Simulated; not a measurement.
The gradient vanishes at this geometry of [HfF3]+.

```xyz
4

Hf     0.0002     0.0000     0.0000
F     -0.9331     0.0000     1.6158
F     -0.9331     0.0000    -1.6158
F      1.8661     0.0000     0.0000
```
Charge +1, spin multiplicity 1.

Problem. Minimum or saddle, according to B3LYP (VWN5)-D3(BJ)/def2-TZVP with def2 ECPs, restricted?

Solution. First-order saddle, 103i cm⁻¹. Harmonic wavenumbers (cm⁻¹): 103i, 162, 162, 715, 715, 720. The lowest imaginary mode moves mainly F2, F3, F4. Stepping along it and relaxing lowers the energy by 0.174 eV: the bonds are kept, in a shape that is pyramidal, angles summing to 326° (that point against this one: sorted bond angles differing by up to 11°), and the point group is then C3v (minimum). The finite-difference Hessian keeps the D3 coordination weights fixed. Spin–orbit coupling is left out, which matters for heavy atoms.
